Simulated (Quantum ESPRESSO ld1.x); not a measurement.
The run below uses ld1.x (Quantum ESPRESSO 7.5).

```
 &input
    zed=73.0,
    iswitch=1,
    rel=2,
    dft='PW91',
    config='[Xe] 4f14 5d1',
    rel_dist='energy',
    verbosity='high',
    lsmall=.true.,
    prefix='ld1',
    max_out_wfc=37,
    file_charge='ld1.rho',
 /
```

It prints:

```
     Program LD1 v.7.5 starts

     --------------------------- All-electron run ----------------------------

     dirac relativistic calculation

     atomic number is 73.00
     dft =PW91   lsd =0 sic =0 latt =0  beta=0.20 tr2=1.0E-14
     Exchange-correlation= PW91
                           (   1   4   2   2   0   0   0)
     mesh =2113 r(mesh) = 100.03704 a.u. xmin = -8.00 dx = 0.00800
     1 Ry =  13.60569312 eV, c = 137.03599908

     n l j   nl                  e(Ry)          e(Ha)          e(eV)
     Spin orbit split results
     1 0 0.5 1S 1( 2.00)   -4948.494850647   -2474.247425323 -67327.7023586
     2 0 0.5 2S 1( 2.00)    -852.216804710    -426.108402355 -11595.0003191
     2 1 0.5 2P 1( 2.00)    -814.553687952    -407.276843976 -11082.5675105
     2 1 1.5 2P 1( 4.00)    -721.159824148    -360.579912074  -9811.8792600
     3 0 0.5 3S 1( 2.00)    -197.601394165     -98.800697082  -2688.5039297
     3 1 0.5 3P 1( 2.00)    -180.876490923     -90.438245461  -2460.9500287
     3 1 1.5 3P 1( 4.00)    -160.769946026     -80.384973013  -2187.3865490
     4 0 0.5 4S 1( 2.00)     -42.751902572     -21.375951286   -581.6692668
     4 1 0.5 4P 1( 2.00)     -35.859539234     -17.929769617   -487.8938863
     4 1 1.5 4P 1( 4.00)     -31.229290007     -15.614645003   -424.8961363
     3 2 1.5 3D 1( 4.00)    -132.553880941     -66.276940471  -1803.4874263
     3 2 2.5 3D 1( 6.00)    -128.174754071     -64.087377035  -1743.9063700
     5 0 0.5 5S 1( 2.00)      -8.429557936      -4.214778968   -114.6899784
     5 1 0.5 5P 1( 2.00)      -6.405103929      -3.202551965    -87.1458785
     5 1 1.5 5P 1( 4.00)      -5.731649389      -2.865824695    -77.9830627
     4 2 1.5 4D 1( 4.00)     -19.910943952      -9.955471976   -270.9021932
     4 2 2.5 4D 1( 6.00)     -19.060598543      -9.530299272   -259.3326545
     4 3 2.5 4F 1( 6.00)      -4.993684034      -2.496842017    -67.9425325
     4 3 3.5 4F 1( 8.00)      -4.847300391      -2.423650195    -65.9508816
     5 2 1.5 5D 1( 1.00)      -3.064724365      -1.532362183    -41.6976992
     5 2 2.5 5D 1( 0.00)      -2.995562428      -1.497781214    -40.7567031
     Averaged results
     1 0     1S 1( 2.00)   -4948.494850647   -2474.247425323 -67327.7023586
     2 0     2S 1( 2.00)    -852.216804710    -426.108402355 -11595.0003191
     2 1     2P 1( 6.00)    -752.291112083    -376.145556042 -10235.4420102
     3 0     3S 1( 2.00)    -197.601394165     -98.800697082  -2688.5039297
     3 1     3P 1( 6.00)    -167.472127658     -83.736063829  -2278.5743756
     4 0     4S 1( 2.00)     -42.751902572     -21.375951286   -581.6692668
     4 1     4P 1( 6.00)     -32.772706416     -16.386353208   -445.8953863
     3 2     3D 1(10.00)    -129.926404819     -64.963202409  -1767.7387925
     5 0     5S 1( 2.00)      -8.429557936      -4.214778968   -114.6899784
     5 1     5P 1( 6.00)      -5.956134236      -2.978067118    -81.0373346
     4 2     4D 1(10.00)     -19.400736707      -9.700368353   -263.9604700
     4 3     4F 1(14.00)      -4.910036238      -2.455018119    -66.8044463
     5 2     5D 1( 1.00)      -3.023227203      -1.511613601    -41.1331016

     final scf error:  3.4E-15 reached in  34 iterations

     Etot =  -31248.999384 Ry,  -15624.499692 Ha, -425164.296024 eV

     Ekin =   35088.370776 Ry,   17544.185388 Ha,  477401.604969 eV
     Encl =  -77730.883218 Ry,  -38865.441609 Ha,-1057582.543241 eV
     Eh   =   12029.068510 Ry,    6014.534255 Ha,  163663.814703 eV
     Exc  =    -635.555453 Ry,    -317.777726 Ha,   -8647.172454 eV

     normalization and overlap integrals

     s(1S/1S) =  1.000000  <r> =   0.0187  <r2> =    0.0005  r(max) =   0.0117
     LC norm =  0.92436140 + SC norm =  0.07563860 =  1.00000000
     s(1S/2S) = -0.000000
     s(1S/3S) = -0.000000
     s(1S/4S) =  0.000000
     s(1S/5S) =  0.000000
     s(2S/2S) =  1.000000  <r> =   0.0783  <r2> =    0.0073  r(max) =   0.0668
     LC norm =  0.98290809 + SC norm =  0.01709191 =  1.00000000
     s(2S/3S) =  0.000000
     s(2S/4S) =  0.000000
     s(2S/5S) =  0.000000
     s(2P/2P) =  1.000000  <r> =   0.0649  <r2> =    0.0052  r(max) =   0.0505
     LC norm =  0.98283936 + SC norm =  0.01716064 =  1.00000000
     s(2P/3P) =  0.000000
     s(2P/4P) =  0.000000
     s(2P/5P) =  0.000000
     s(2P/2P) =  1.000000  <r> =   0.0727  <r2> =    0.0064  r(max) =   0.0569
     LC norm =  0.98446432 + SC norm =  0.01553568 =  1.00000000
     s(2P/3P) =  0.000000
     s(2P/4P) = -0.000000
     s(2P/5P) =  0.000000
     s(3S/3S) =  1.000000  <r> =   0.2043  <r2> =    0.0478  r(max) =   0.1889
     LC norm =  0.99439175 + SC norm =  0.00560825 =  1.00000000
     s(3S/4S) =  0.000000
     s(3S/5S) =  0.000000
     s(3P/3P) =  1.000000  <r> =   0.1942  <r2> =    0.0440  r(max) =   0.1772
     LC norm =  0.99444868 + SC norm =  0.00555132 =  1.00000000
     s(3P/4P) =  0.000000
     s(3P/5P) =  0.000000
     s(3P/3P) =  1.000000  <r> =   0.2088  <r2> =    0.0506  r(max) =   0.1904
     LC norm =  0.99491438 + SC norm =  0.00508562 =  1.00000000
     s(3P/4P) =  0.000000
     s(3P/5P) =  0.000000
     s(4S/4S) =  1.000000  <r> =   0.4586  <r2> =    0.2377  r(max) =   0.4307
     LC norm =  0.99816124 + SC norm =  0.00183876 =  1.00000000
     s(4S/5S) =  0.000000
     s(4P/4P) =  1.000000  <r> =   0.4644  <r2> =    0.2458  r(max) =   0.4307
     LC norm =  0.99825113 + SC norm =  0.00174887 =  1.00000000
     s(4P/5P) =  0.000000
     s(4P/4P) =  1.000000  <r> =   0.4976  <r2> =    0.2818  r(max) =   0.4591
     LC norm =  0.99843016 + SC norm =  0.00156984 =  1.00000000
     s(4P/5P) =  0.000000
     s(3D/3D) =  1.000000  <r> =   0.1829  <r2> =    0.0393  r(max) =   0.1498
     LC norm =  0.99502945 + SC norm =  0.00497055 =  1.00000000
     s(3D/4D) =  0.000000
     s(3D/5D) =  0.000000
     s(3D/3D) =  1.000000  <r> =   0.1874  <r2> =    0.0411  r(max) =   0.1534
     LC norm =  0.99515906 + SC norm =  0.00484094 =  1.00000000
     s(3D/4D) =  0.000000
     s(3D/5D) =  0.000000
     s(5S/5S) =  1.000000  <r> =   1.0915  <r2> =    1.3368  r(max) =   0.9896
     LC norm =  0.99959493 + SC norm =  0.00040507 =  1.00000000
     s(5P/5P) =  1.000000  <r> =   1.1975  <r2> =    1.6191  r(max) =   1.0635
     LC norm =  0.99966517 + SC norm =  0.00033483 =  1.00000000
     s(5P/5P) =  1.000000  <r> =   1.2912  <r2> =    1.8809  r(max) =   1.1429
     LC norm =  0.99970910 + SC norm =  0.00029090 =  1.00000000
     s(4D/4D) =  1.000000  <r> =   0.5165  <r2> =    0.3096  r(max) =   0.4555
     LC norm =  0.99862396 + SC norm =  0.00137604 =  1.00000000
     s(4D/5D) =  0.000000
     s(4D/4D) =  1.000000  <r> =   0.5280  <r2> =    0.3233  r(max) =   0.4665
     LC norm =  0.99867188 + SC norm =  0.00132812 =  1.00000000
     s(4D/5D) = -0.000000
     s(4F/4F) =  1.000000  <r> =   0.6296  <r2> =    0.5003  r(max) =   0.4376
     LC norm =  0.99908369 + SC norm =  0.00091631 =  1.00000000
     s(4F/4F) =  1.000000  <r> =   0.6397  <r2> =    0.5175  r(max) =   0.4447
     LC norm =  0.99910456 + SC norm =  0.00089544 =  1.00000000
     s(5D/5D) =  1.000000  <r> =   1.7177  <r2> =    3.3849  r(max) =   1.4413
     LC norm =  0.99983810 + SC norm =  0.00016190 =  1.00000000
     s(5D/5D) =  1.000000  <r> =   1.7564  <r2> =    3.5364  r(max) =   1.4763
     LC norm =  0.99984486 + SC norm =  0.00015514 =  1.00000000

     LC charge = 68.58409136 + SC charge =  0.41590864 = 69.00000000

     ------------------------ End of All-electron run ------------------------
```

Run on one thread of a shared host, so times are rough (Intel(R) Xeon(R) Processor @ 2.60GHz): 0.88 s of CPU time, 0.91 s wall, 34 iterations on 2113 mesh points.
